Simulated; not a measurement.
All-electron atom: the meitnerium ion Mt93+ in [Ne] 3s2 3p4.

All-electron calculation, scalar-relativistic Kohn-Sham, LDA (Slater exchange, Perdew-Wang correlation), spin-polarised, spherical densities, point nucleus; open shells are filled with parallel spins first (spin-orbit coupling, left out, can overturn this in heavy ions). Program: a radial shooting solver on a logarithmic mesh with Libxc functionals.

Energy parts (Ry):
| part | energy |
|---|---|
| total | -62043.7807 |
| kinetic | 88190.3717 |
| electron-nucleus | -154020.2556 |
| Hartree | 4326.3048 |
| exchange-correlation | -540.2015 |

Orbitals (lengths in bohr, moments of r in powers of bohr):
orbital,occ.,eigenvalue (Ry),<1/r>
1s up,1,-13905.85,178.1
1s down,1,-13904.86,178.1
2s up,1,-3340.275,42.21
2s down,1,-3339.455,42.21
2p up,3,-2706.438,30.48
2p down,3,-2705.421,30.48
3s up,1,-1315.313,15.98
3s down,1,-1312.937,15.98
3p up,3,-1136.095,12.76
3p down,1,-1133.738,12.76

The highest occupied level is 3p down at -15425.3 eV. Summed over all electrons, <r^2> = 0.1038 bohr^2, which gives a Langevin (diamagnetic) susceptibility term of -0.0822 x 10^-6 cm^3/mol.

The calculation behind this needed 0.17 s of wall time on one thread (processor not recorded).
